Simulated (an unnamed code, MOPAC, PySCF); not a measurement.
System: SnH2 (charge +2, singlet). SMILES: [H+2][H].[Sn]
Coordinates optimised at B3LYP-D3(BJ)/def2-TZVP (unnamed code):
```
Sn
H 1 2.4750
H 2 0.7746 1 81.00
```
Charge +2, spin multiplicity 1.

Property: vertical electron affinity to the doublet, in eV. Terms: no dispersion term unless named; def2 sets with scalar-relativistic core potentials past Kr; valence correlation only (noble-gas shells and the d and f shells of earlier blocks); UHF or UKS for open shells; STO-3G and 3-21G all-electron and non-relativistic; each state is the SCF solution reached for its charge and spin; spin-orbit terms left out; six Cartesian d functions in 6-31G* and its kin unless marked 5d; LANL2DZ with its own core potentials from Na on. First-principles rows: single points at B3LYP-D3(BJ) geometries (unnamed code). Semi-empirical rows: differences of heats of formation at the shared geometry for vertical values.

| level | program | vertical electron affinity to the doublet (eV) |
|---|---|---|
| PM3 | MOPAC | 12.47 |
| PM6 | MOPAC | 12.58 |
| MNDO | MOPAC | 13.14 |
| HF/6-31G* with LANL2DZ past Ar | unnamed code | 13.82 |
| PBE/6-31G* with LANL2DZ past Ar | unnamed code | 14.29 |
| B3LYP/STO-3G | unnamed code | 12.33 |
| B3LYP/3-21G | unnamed code | 13.79 |
| B3LYP/6-31G* with LANL2DZ past Ar | unnamed code | 14.31 |
| M06-2X/6-31G* with LANL2DZ past Ar (5d) | PySCF | 14.16 |
| MP2/6-31G* with LANL2DZ past Ar | unnamed code | 13.66 |
| wB97M-V/def2-TZVPD | unnamed code | 13.87 |
| wB97X-V/def2-TZVPD | unnamed code | 13.81 |

No value to compare with is used here. The 10 habitual levels span 12.33 (B3LYP/STO-3G) to 14.31 eV (B3LYP/6-31G* with LANL2DZ past Ar); wB97M-V/def2-TZVPD gives 13.87.

The levels are drawn from those run, B3LYP/6-31G* more often than the rest, none by its result; runs whose electronic state is in doubt are left out.
